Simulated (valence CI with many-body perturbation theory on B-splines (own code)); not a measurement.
Md LII: E2, M1 decay

Computed by configuration interaction combined with many-body perturbation theory (CI+MBPT): four valence electrons over a frozen Dirac-Fock core [Kr] 4d10, a basis of 8 s, 8 p, 9 d, 9 f, 6 g, 3 h, 2 i functions for each j, with the one-electron correlation potential Σ1 (screened to all orders), the two-electron term Σ2, the three-electron term Σ3, Breit, model QED; selected single and double excitations, second order for the rest (own B-spline code, finite nucleus).

No measured spectrum was set against this ion. As an estimate, large intervals hold to a few tenths of a per cent, small ones and those within an open d or f shell to about a per cent. Core correlation moves these levels by up to 12000 cm⁻¹, and in measured spectra 5 to 20 % of such shifts remained as error; rates that hang on mixing are uncertain with them. Only levels of the ground parity were solved; by the run's estimate the other parity begins above the list, which can be wrong where configurations are misplaced.

Lines 1 to 50 of 120 in falling wavelength, among levels below 75.154 eV, chosen from the decays that carry over 1 % of a level's rate. Wavelengths and rates use the calculated energies. Electric multipoles are in the length gauge, E1 and E2 with the static RPA response of the core. S is in atomic units (e²a₀⁴ for E2 and M2, e²a₀⁶ for E3), for M1 in squared Bohr magnetons. Weak lines are less certain than strong ones. Lines between different terms over intervals too small for the method are left out, as are lines whose strength nearly cancels.

Levels are named by their leading jj configuration (3d3/2^4 stands for four electrons in 3d with j = 3/2), which in mixed levels can hold well under half, so a name can repeat and another be missing. Letters in brackets count levels of one name in rising energy.

| λ vac (Å) | Upper | Lower | Type | A (s⁻¹) | S (a.u.) |
| --- | --- | --- | --- | --- | --- |
| 18220 | (4f5/2^3 4f7/2) J=8 | (4f5/2^3 4f7/2) J=7 | M1 | 1.32e+00 | 5.05e+00 |
| 11930 | (4f5/2^3 4f7/2) J=7 | (4f5/2^3 4f7/2) J=6 [a] | M1 | 8.54e+00 | 8.08e+00 |
| 3732 | (4f5/2^3 4f7/2) J=5 [c] | (4f5/2^3 4f7/2) J=4 [c] | M1 | 1.82e+02 | 3.86e+00 |
| 3329 | (4f5/2^3 4f7/2) J=3 [c] | (4f5/2^3 4f7/2) J=4 [c] | M1 | 3.43e+02 | 3.28e+00 |
| 2347 | (4f5/2^2 4f7/2^2) J=5 [b] | (4f5/2^2 4f7/2^2) J=4 [a] | M1 | 1.18e+03 | 6.24e+00 |
| 2206 | (4f5/2^3 4f7/2) J=6 [a] | (4f5/2^3 4f7/2) J=5 [a] | M1 | 1.94e+03 | 1.00e+01 |
| 2024 | (4f5/2^2 4f7/2^2) J=8 [b] | (4f5/2^2 4f7/2^2) J=7 [a] | M1 | 9.85e+02 | 5.15e+00 |
| 2010 | (4f5/2^3 4f7/2) J=2 [c] | (4f5/2^3 4f7/2) J=1 [b] | M1 | 2.02e+03 | 3.04e+00 |
| 1957 | (4f5/2^4) J=2 | (4f5/2^4) J=4 | E2 | 3.73e-02 | 4.78e-03 |
| 1911 | (4f5/2^3 4f7/2) J=5 [b] | (4f5/2^3 4f7/2) J=6 [a] | M1 | 3.57e+02 | 1.02e+00 |
| 1615 | (4f5/2^3 4f7/2) J=4 [b] | (4f5/2^3 4f7/2) J=3 [b] | M1 | 2.09e+03 | 2.94e+00 |
| 1478 | (4f5/2^3 4f7/2) J=5 [b] | (4f5/2^3 4f7/2) J=4 [a] | M1 | 1.89e+03 | 2.50e+00 |
| 1431 | (4f5/2^3 4f7/2) J=5 [c] | (4f5/2^3 4f7/2) J=4 [b] | M1 | 2.34e+03 | 2.80e+00 |
| 1387 | (4f5/2^3 4f7/2) J=4 [b] | (4f5/2^3 4f7/2) J=3 [a] | M1 | 3.68e+02 | 3.27e-01 |
| 1368 | (4f5/2^3 4f7/2) J=3 [c] | (4f5/2^3 4f7/2) J=4 [b] | M1 | 3.41e+02 | 2.26e-01 |
| 1360 | (4f5/2^3 4f7/2) J=4 [c] | (4f5/2^3 4f7/2) J=5 [b] | M1 | 1.31e+03 | 1.10e+00 |
| 1266 | (4f5/2^3 4f7/2) J=6 [b] | (4f5/2^3 4f7/2) J=5 [b] | M1 | 7.26e+02 | 7.10e-01 |
| 1148 | (4f5/2^2 4f7/2^2) J=6 [b] | (4f5/2^2 4f7/2^2) J=6 [a] | M1 | 1.85e+03 | 1.35e+00 |
| 1024 | (4f5/2^3 4f7/2) J=5 [b] | (4f5/2^3 4f7/2) J=5 [a] | M1 | 1.51e+03 | 6.62e-01 |
| 1020 | (4f5/2^3 4f7/2) J=4 [b] | (4f5/2^3 4f7/2) J=4 [a] | M1 | 4.04e+02 | 1.43e-01 |
| 996.9 | (4f5/2^3 4f7/2) J=5 [c] | (4f5/2^3 4f7/2) J=5 [b] | M1 | 9.30e+02 | 3.76e-01 |
| 971.4 | (4f5/2^2 4f7/2^2) J=5 [b] | (4f5/2^3 4f7/2) J=6 [b] | M1 | 1.35e+03 | 5.04e-01 |
| 952.2 | (4f5/2^3 4f7/2) J=4 [c] | (4f5/2^3 4f7/2) J=3 [b] | M1 | 1.36e+04 | 3.93e+00 |
| 912.6 | (4f5/2^4) J=0 | (4f5/2^4) J=2 | E2 | 7.60e+00 | 4.29e-03 |
| 830.4 | (4f5/2^2 4f7/2^2) J=4 [c] | (4f5/2^3 4f7/2) J=4 [c] | M1 | 8.93e+03 | 1.71e+00 |
| 825.7 | (4f5/2^2 4f7/2^2) J=3 [b] | (4f5/2^3 4f7/2) J=4 [c] | M1 | 2.82e+03 | 4.13e-01 |
| 813.6 | (4f5/2^3 4f7/2) J=6 [b] | (4f5/2^3 4f7/2) J=7 | M1 | 1.42e+03 | 3.69e-01 |
| 813.0 | (4f5/2^3 4f7/2) J=2 [c] | (4f5/2^3 4f7/2) J=2 [b] | M1 | 4.83e+03 | 4.81e-01 |
| 810.7 | (4f5/2^3 4f7/2) J=3 [c] | (4f5/2^3 4f7/2) J=2 [b] | M1 | 1.33e+03 | 1.84e-01 |
| 790.4 | (4f5/2^2 4f7/2^2) J=0 [a] | (4f5/2^3 4f7/2) J=1 [b] | M1 | 7.22e+03 | 1.32e-01 |
| 780.7 | (4f5/2^3 4f7/2) J=4 [b] | (4f5/2^3 4f7/2) J=5 [a] | M1 | 6.03e+02 | 9.58e-02 |
| 742.3 | (4f5/2^3 4f7/2) J=2 [c] | (4f5/2^3 4f7/2) J=3 [b] | M1 | 4.17e+02 | 3.17e-02 |
| 740.4 | (4f5/2^3 4f7/2) J=3 [c] | (4f5/2^3 4f7/2) J=3 [b] | M1 | 3.76e+03 | 3.96e-01 |
| 708.5 | (4f5/2^3 4f7/2) J=4 [c] | (4f5/2^3 4f7/2) J=4 [a] | M1 | 4.40e+03 | 5.22e-01 |
| 707.5 | (4f5/2^3 4f7/2) J=2 [c] | (4f5/2^3 4f7/2) J=2 [a] | M1 | 2.47e+03 | 1.62e-01 |
| 705.8 | (4f5/2^3 4f7/2) J=3 [c] | (4f5/2^3 4f7/2) J=2 [a] | M1 | 4.96e+03 | 4.52e-01 |
| 698.8 | (4f5/2^2 4f7/2^2) J=5 [a] | (4f5/2^3 4f7/2) J=5 [b] | M1 | 2.79e+04 | 3.88e+00 |
| 696.9 | (4f5/2^2 4f7/2^2) J=4 [b] | (4f5/2^3 4f7/2) J=4 [b] | M1 | 9.83e+03 | 1.11e+00 |
| 690.3 | (4f5/2^3 4f7/2) J=2 [c] | (4f5/2^3 4f7/2) J=3 [a] | M1 | 1.82e+03 | 1.11e-01 |
| 688.7 | (4f5/2^3 4f7/2) J=3 [c] | (4f5/2^3 4f7/2) J=3 [a] | M1 | 3.05e+02 | 2.58e-02 |
| 671.1 | (4f5/2^2 4f7/2^2) J=6 [a] | (4f5/2^3 4f7/2) J=6 [a] | M1 | 2.69e+04 | 3.92e+00 |
| 655.1 | (4f5/2^3 4f7/2) J=5 [c] | (4f5/2^3 4f7/2) J=6 [a] | M1 | 1.02e+03 | 1.17e-01 |
| 643.9 | (4f5/2^3 4f7/2) J=1 [b] | (4f5/2^4) J=0 | M1 | 9.66e+04 | 2.87e+00 |
| 642.6 | (4f5/2^3 4f7/2) J=1 [a] | (4f5/2^4) J=2 | M1 | 7.46e+04 | 2.20e+00 |
| 611.6 | (4f5/2^2 4f7/2^2) J=4 [c] | (4f5/2^3 4f7/2) J=4 [b] | M1 | 7.66e+03 | 5.85e-01 |
| 609.0 | (4f5/2^2 4f7/2^2) J=3 [b] | (4f5/2^3 4f7/2) J=4 [b] | M1 | 2.59e+04 | 1.52e+00 |
| 606.6 | (4f5/2^3 4f7/2) J=5 [a] | (4f5/2^4) J=4 | M1 | 1.62e+05 | 1.47e+01 |
| 606.3 | (4f5/2^2 4f7/2^2) J=7 [a] | (4f5/2^3 4f7/2) J=7 | M1 | 6.05e+04 | 7.49e+00 |
| 595.4 | (4f5/2^3 4f7/2) J=5 [c] | (4f5/2^3 4f7/2) J=4 [a] | M1 | 3.50e+03 | 3.02e-01 |
| 589.0 | (4f5/2^3 4f7/2) J=3 [a] | (4f5/2^4) J=2 | M1 | 6.87e+03 | 3.64e-01 |

The calculation behind this took 4.2 min on one thread of Arm Neoverse V1. The host was shared with other jobs, which can slow a run.
